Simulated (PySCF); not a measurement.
**Mayer bond orders and bond lengths**

C5H8F3OP.
Numbering: `[CH3:1][C@H:2]1[CH2:3][P@:4](=[O:5])([C:6]([F:7])([F:8])[F:9])[CH2:10]1` (hydrogens: H11, H12, H13 on C1; H14 on C2; H15, H16 on C3; H17, H18 on C10)

Geometry (GFN2-xTB, Å), atoms numbered from 1 in this order:
```
atom  x, y, z in Å
C1    -2.343   -0.136   -0.526
C2    -0.827   -0.060   -0.513
C3    -0.256    1.171    0.237
P4     0.989    0.088    1.054
O5     1.383    0.159    2.456
C6     2.498    0.122   -0.086
F7     3.301   -0.911    0.176
F8     2.192    0.061   -1.389
F9     3.195    1.245    0.100
C10   -0.138   -1.170    0.322
H11   -2.671   -1.055   -1.006
H12   -2.736   -0.117    0.489
H13   -2.759    0.706   -1.074
H14   -0.452   -0.079   -1.538
H15   -0.950    1.549    0.990
H16    0.077    1.998   -0.385
H17   -0.793   -1.562    1.102
H18    0.280   -2.002   -0.240
```

Bond orders from the PBE0/pcSseg-1 density (PySCF). Isolated species at its GFN2-xTB geometry (one conformer only).

(1) Where do the orders between heavy atoms depart from those drawn in the SMILES?

(2) Give the Mayer order of every bond, beside its length.

## Answers

(1) The largest departure is 0.240, at P4–C6 (drawn single, 0.760). Drawn single, order below 0.88: P4–C6 (0.760).

(2) 
```tsv
bond	drawn as	length (Å)	Mayer order
C1–C2	single	1.518	1.041
C2–C3	single	1.550	0.959
C3–P4	single	1.841	0.912
P4–O5	double	1.459	1.937
P4–C6	single	1.892	0.760
C6–F7	single	1.335	0.995
C6–F8	single	1.340	0.963
C6–F9	single	1.335	0.995
P4–C10	single	1.841	0.912
C10–C2	single	1.551	0.959
C1–H11	single	1.088	0.964
C1–H12	single	1.088	0.959
C1–H13	single	1.088	0.964
C2–H14	single	1.091	0.932
C3–H15	single	1.091	0.928
C3–H16	single	1.087	0.935
C10–H17	single	1.091	0.928
C10–H18	single	1.087	0.935
```

Bonds between the same two heavy elements. C–C: lowest C2–C3 and C10–C2 (0.959, 1.550 Å), highest C1–C2 (1.041, 1.518 Å). C–P: lowest P4–C6 (0.760, 1.892 Å), highest C3–P4 and P4–C10 (0.912, 1.841 Å). C–F: lowest C6–F8 (0.963, 1.340 Å), highest C6–F7 and C6–F9 (0.995, 1.335 Å). Bonds named together lie within 0.004.

Question: Sum the orders of all bonds at each heavy atom with more than one neighbour and set the sums beside the valence in the SMILES.

Answer: C1 3.928 (drawn 4), C2 3.891 (drawn 4), C3 3.734 (drawn 4), P4 4.521 (drawn 5), C6 3.713 (drawn 4), C10 3.734 (drawn 4). Orders between atoms that aren't bonded are not in these sums.

For a closed shell the Mayer order of atoms A and B is Σ (PS)μν (PS)νμ over the basis functions μ on A and ν on B, with P the density and S the overlap matrix.

Cost: the PBE0/pcSseg-1 NMR shielding run behind this (18 atoms in its input) took 1.9 min of wall time on one thread (processor not recorded).
